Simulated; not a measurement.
Consider the ligand exchange at the Al–C bond: `[CH3][Al]([SiH3])[CH2]O` + HCl → `[CH3][Al]([SiH3])[Cl]` + CH₃OH.

Isolated molecules relaxed with PBE0-D4/def2-TZVP; ΔE leaves out vibrations. CBS: MP2 limit from def2 TZ/QZ plus the TZ coupled-cluster correction, frozen cores. This one scheme is used for every species. DFT in def2-TZVPP. B3LYP here is the variant with VWN-RPA as its local correlation; programs differ in this. One conformer a species, not always the lowest.

**Question.** Is it downhill or uphill in electronic energy at CCSD(T)/CBS, and by how much? (An estimate is asked.)

**Answer.** The program gave: Downhill: ΔE = -2.01 eV.

**Question.** What do these levels give: r2SCAN-D4, B3LYP-D4, ωB97X-V, ωB97M-V, B2PLYP, r2SCAN, PBE0, B3LYP, MP2/def2-TZVPP, CCSD/def2-TZVPP, MP2/def2-QZVPP, CCSD/CBS(def2)? (Best estimate.)

**Answer.** Computed: r2SCAN-D4 -2.03, B3LYP-D4 -2.00, ωB97X-V -2.00, ωB97M-V -1.99, B2PLYP -2.04, r2SCAN -2.04, PBE0 -2.00, B3LYP -2.02, MP2/def2-TZVPP -2.04, CCSD/def2-TZVPP -2.01, MP2/def2-QZVPP -2.05, CCSD/CBS(def2) -2.03 eV.

Largest T1 diagnostic among the species: 0.011.

From PBE to PBE0 (25 % exact exchange), in def2-TZVPP and without D4, ΔE moves by −0.07 eV. In def2-TZVPP, CCSD(T) changes the Hartree–Fock value by +0.24 eV (the triples alone add +0.02 eV) and MP2 changes it by +0.18 eV.

Wall times of runs on species here (2 to 14 atoms): PBE0-D4/def2-TZVPP single point (4 runs), 0.2 to 3.7 s each on 2 to 4 threads; CCSD(T)/def2-QZVPP single point (2 runs), 0.95 to 87 s each on 2 threads. The processor was Arm Neoverse V2 (where recorded). Some hosts were shared, and the program was a development build.
